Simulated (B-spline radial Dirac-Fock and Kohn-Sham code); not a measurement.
Model: Dirac-Fock ΔSCF + Breit + QED. Program: an atomic code on a B-spline grid. Free atoms and ions in their tabulated ground configurations, energies from the vacuum level.

Question: Order these levels by binding energy, lowest first.
A. Cf⁴⁺ 6s
B. Fm²⁺ 6s
C. As⁴⁺ 3d3/2
D. Zr³⁺ 4s
E. Ga 3p3/2
F. Nd⁴⁺ 4f

Answer: F (57.48 eV), B (83.46 eV), D (93.70 eV), C (102.5 eV), A (109.8 eV), E (114.2 eV).

Values without a named source are computed, but for edge energies of neutral atoms, which are taken from tables.
